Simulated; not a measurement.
Species: the bismuth ion Bi+. Configuration: [Xe] 4f14 5d9.75 6s2 6p2 6d0.25 (fractional occupations, a model configuration).

Calculated with a radial shooting solver on a logarithmic mesh with Libxc functionals: Dirac Kohn-Sham, PBE, spin-unpolarised, spherical densities, finite nucleus; open shells fill j = l - 1/2 first; Fermi nuclear charge, rms radius 5.5211 fm.

Energy parts (eV):
total: -587069.47
kinetic: 685715.29
electron-nucleus: -1486961.94
Hartree: 225013.07
exchange-correlation: -10835.90

Orbitals (lengths in bohr, moments of r in powers of bohr):
| orbital | occ. | eigenvalue (eV) | <r^2> | <1/r> | small-component weight |
|---|---|---|---|---|---|
| 1s1/2 | 2 | -90460.80 | 0.0003465 | 103.2 | 1.00e-01 |
| 2s1/2 | 2 | -16247.90 | 0.005190 | 25.57 | 2.32e-02 |
| 2p1/2 | 2 | -15618.62 | 0.003643 | 25.54 | 2.33e-02 |
| 2p3/2 | 4 | -13299.23 | 0.004823 | 20.24 | 2.05e-02 |
| 3s1/2 | 2 | -3928.818 | 0.03361 | 9.375 | 7.84e-03 |
| 3p1/2 | 2 | -3642.722 | 0.03049 | 9.289 | 7.79e-03 |
| 3p3/2 | 4 | -3123.416 | 0.03680 | 7.903 | 6.95e-03 |
| 3d3/2 | 4 | -2651.864 | 0.02802 | 7.803 | 6.84e-03 |
| 3d5/2 | 6 | -2541.752 | 0.02972 | 7.497 | 6.61e-03 |
| 4s1/2 | 2 | -908.9904 | 0.1606 | 3.986 | 2.71e-03 |
| 4p1/2 | 2 | -784.2455 | 0.1625 | 3.878 | 2.62e-03 |
| 4p3/2 | 4 | -656.2718 | 0.1933 | 3.399 | 2.29e-03 |
| 4d3/2 | 4 | -452.7134 | 0.1999 | 3.204 | 2.09e-03 |
| 4d5/2 | 6 | -428.8228 | 0.2105 | 3.097 | 2.01e-03 |
| 4f5/2 | 6 | -164.6872 | 0.2290 | 2.766 | 1.65e-03 |
| 4f7/2 | 8 | -159.1960 | 0.2355 | 2.725 | 1.62e-03 |
| 5s1/2 | 2 | -166.5811 | 0.7745 | 1.669 | 7.45e-04 |
| 5p1/2 | 2 | -123.2648 | 0.8820 | 1.549 | 6.58e-04 |
| 5p3/2 | 4 | -98.5685 | 1.069 | 1.373 | 5.55e-04 |
| 5d3/2 | 4 | -37.9734 | 1.672 | 1.094 | 3.67e-04 |
| 5d5/2 | 5.75 | -34.9398 | 1.794 | 1.054 | 3.44e-04 |
| 6s1/2 | 2 | -22.6433 | 5.020 | 0.6108 | 1.24e-04 |
| 6p1/2 | 2 | -13.6217 | 7.376 | 0.5009 | 8.27e-05 |
| 6p3/2 | 0 | -11.2417 | 9.361 | 0.4397 | 6.46e-05 |
| 6d3/2 | 0.25 | -3.5933 | 33.63 | 0.2303 | 1.65e-05 |
| 6d5/2 | 0 | -3.5012 | 35.49 | 0.2235 | 1.57e-05 |
| 7s1/2 | 0 | -5.1582 | 35.00 | 0.2245 | 1.92e-05 |

The highest occupied level is 6d3/2 at -3.593 eV. The configuration is held as typed, so some empty levels lie below it. Summed over all electrons, <r^2> = 65.13 bohr^2, which gives a Langevin (diamagnetic) susceptibility term of -51.6 x 10^-6 cm^3/mol. The electron density at the nucleus is 2.969e+06 e/bohr^3. The density falls to 0.001 e/bohr^3 at r = 4.29 bohr.

The run behind this needed 0.22 s of wall time on one thread (processor not recorded).
